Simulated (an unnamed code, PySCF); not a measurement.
Ga(Cl)3(SH2) (Cl₃GaH₂S), SMILES S.[Cl][Ga]([Cl])[Cl] (of its parts, which are bonded in the computed structure), neutral, multiplicity 1. Atoms are numbered in the order given.

```xyz
7

Ga     0.2228     0.1493    -0.0093
Cl     1.4603    -0.9376    -1.3785
Cl     0.6182    -0.1167     2.0879
Cl    -0.5971     2.0342    -0.6134
S     -1.8535    -1.2420    -0.1512
H     -1.3614    -2.2566     0.5896
H     -2.4547    -0.6577     0.9058
```

Geometry optimised at ωB97X-D3(BJ)/def2-SVP. The structure was generated by enumeration; whether it is a known compound was not checked.

Two levels are set side by side: PBE-D3(BJ)/def2-SVP (unnamed code) and ωB97X-D3(BJ)/def2-SVP (PySCF). Each level has its own optimised geometry; the coordinates shown are those of the second. Differences are taken from unrounded values.

```
quantity              ωB97X-D3(BJ)  PBE-D3(BJ)  PBE-D3(BJ) minus ωB97X-D3(BJ)
--------------------  ------------  ----------  -----------------------------
mean bond length (Å)         1.939       1.971                          0.031
bond Ga1–Cl2 (Å)             2.142       2.160                          0.018
bond Ga1–Cl3 (Å)             2.151       2.177                          0.026
bond Ga1–Cl4 (Å)             2.142       2.177                          0.034
bond Ga1–S5 (Å)              2.503       2.581                          0.078
bond S5–H6 (Å)               1.349       1.366                          0.017
bond S5–H7 (Å)               1.349       1.366                          0.017
```

Exact exchange shortens and stiffens bonds; PBE has none. Differences between two approximate levels are no errors against the true value.
